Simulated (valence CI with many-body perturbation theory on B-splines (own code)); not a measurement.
## Sensitivity of CI+MBPT for Xe XXXIII

Calculated by valence CI with perturbative core correlation (CI+MBPT): four valence electrons over a frozen Dirac-Fock core [Ar], a basis of 6 s, 6 p, 5 d, 5 f, 1 g functions for each j, with the one-electron correlation potential Σ1, the two-electron term Σ2, the three-electron term Σ3, Breit, model QED; selected CI, second order for the rest, scaled by the run's own slope (own B-spline code, finite nucleus).

No measured spectrum was set against this ion. As an estimate, large intervals hold to a few tenths of a per cent, small ones and those within an open d or f shell to about a per cent. Only levels of the ground parity were solved; by the run's estimate the other parity begins above the list, which can be wrong where configurations are misplaced.

The reference run has the lowest level (3d3/2^4) J=0 and an ionisation energy of 2023.31 eV. Its largest variational space holds 8174 state functions.

Levels are named by their leading jj configuration (3d3/2^4 stands for four electrons in 3d with j = 3/2), which in mixed levels can hold well under half, so a name can repeat and another be missing. Letters in brackets count levels of one name in rising energy.

Changed runs:
A. Breit term on → off; QED terms on → off
B. box radius (bohr) 3.473 → 3.05
C. size limit of the variational space 10000 → 3000
D. Davidson iteration limit 60 → 2 (bad on purpose)

Excitation energies of the reference run in cm⁻¹, and shifts in cm⁻¹:

```csv
Level,Reference,A,B,C,D
(3d3/2^3 3d5/2) J=1,80284,+3627,0,-0.6,0
(3d3/2^3 3d5/2) J=2,127541,+6188,0,+106,0
(3d3/2^3 3d5/2) J=4,146231,+7943,0,+201,0
(3d3/2^3 3d5/2) J=3,151654,+7158,0,+134,0
(3d3/2^2 3d5/2^2) J=0,214612,+6007,0,0,0
(3d3/2^2 3d5/2^2) J=4 [a],226283,+10343,0,+204,0
(3d3/2^2 3d5/2^2) J=2 [a],245609,+6524,0,+196,+1.3
(3d3/2^2 3d5/2^2) J=3 [a],245710,+7891,0,+217,+0.1
(3d3/2^2 3d5/2^2) J=5,264665,+12204,0,-4.0,0
(3d3/2^2 3d5/2^2) J=1,273805,+7838,0,-2.9,0
(3d3/2^2 3d5/2^2) J=6,280229,+15084,0,-1.2,0
(3d3/2^2 3d5/2^2) J=4 [b],302163,+11744,0,+270,+0.1
Ionisation energy (eV),2023.31,+1.19,+0.00013,0,0
```

Run D: The Davidson iterations stopped at their limit.

Time and hardware: 5 timed runs behind this (1 unconverged or failed) lasted 15 to 18 s of wall time each (median 17 s), on one thread of Arm Neoverse V2. The hosts were shared with other jobs, which can slow a run.
